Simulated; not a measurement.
**One elementary step**

Start structure (CH₇BBrN, closed shell), relaxed at PBE0-D4/def2-TZVP:

```xyz
11
angstrom
B -1.2236 0.4854 0.7315
N -0.0759 -0.2764 0.5447
C 0.2213 -1.1353 -0.5838
H -1.3444 1.0951 1.7526
H -2.0382 0.5220 -0.1439
H 0.9852 1.4518 -0.1858
Br 2.0055 2.2855 -0.7587
H 0.5914 -0.3503 1.2990
H -0.5418 -0.9913 -1.3478
H 1.1965 -0.8980 -1.0185
H 0.2239 -2.1884 -0.2893
```

The step: CH₆BN ([BH2][NH][CH3]) + HBr → BH₂Br ([BH2][Br]) + CH₅N ([CH3][NH2]) (still joined by a long B–N bond); bonds formed: B1–Br7, N2–H6; bonds broken: H6–Br7; bonds weakened to dative contacts: B1–N2. Basis: def2-TZVPP and def2-QZVPP; cores frozen in the correlated methods. Filled d shells of the heavier atoms are correlated. The def2 sets are not built for correlating such inner shells, so the correlated values are less sure here. Extrapolation: Hartree–Fock as exp(−7.88 √X), correlation as X^−2.97. Energies below are by CCSD(T) at an estimated basis limit (MP2 extrapolated from triple and quadruple zeta, plus CCSD(T) − MP2 in triple zeta).

Question: What are the electronic barrier and the energy of the step, from the start structure to the end structure? (Judge from chemistry; the value comes from the calculation.)

Answer: Computed: Barrier 60.1 kJ/mol; step energy -74.6 kJ/mol (downhill); reverse barrier, their difference, 134.8 kJ/mol. Barrier and step energy count from the start structure, the reverse barrier from the end structure.

The saddle point: One imaginary mode of 930i cm⁻¹.
```json
{"pair": "B1–Br7", "start (Å)": "3.99", "saddle (Å)": "2.87", "end (Å)": "2.03"}
{"pair": "N2–H6", "start (Å)": "2.16", "saddle (Å)": "1.29", "end (Å)": "1.02"}
{"pair": "B1–N2", "start (Å)": "1.39", "saddle (Å)": "1.47", "end (Å)": "1.61"}
{"pair": "H6–Br7", "start (Å)": "1.44", "saddle (Å)": "1.70", "end (Å)": "2.90"}
```

Zero-point energy (harmonic, PBE0-D4): ZPE is 222.6 kJ/mol at the start and 220.0 kJ/mol at the saddle, so the barrier goes from 60.1 to 57.5 kJ/mol.

The T1 diagnostic stays at or below 0.010.

Labels in which every atom is bracketed show which atoms are joined, not bond orders.

For scale, one of the runs: CCSD(T)/def2-TZVPP, 239 basis functions, launched by `dft run in.yaml --threads 8 --pin off --events-out ev --progress --plain --max-ram 19148MiB`. Time: 99 s of wall clock on 8 CPU threads of an Arm Neoverse V1; the host was shared. Peak host memory: 4.8 GiB.
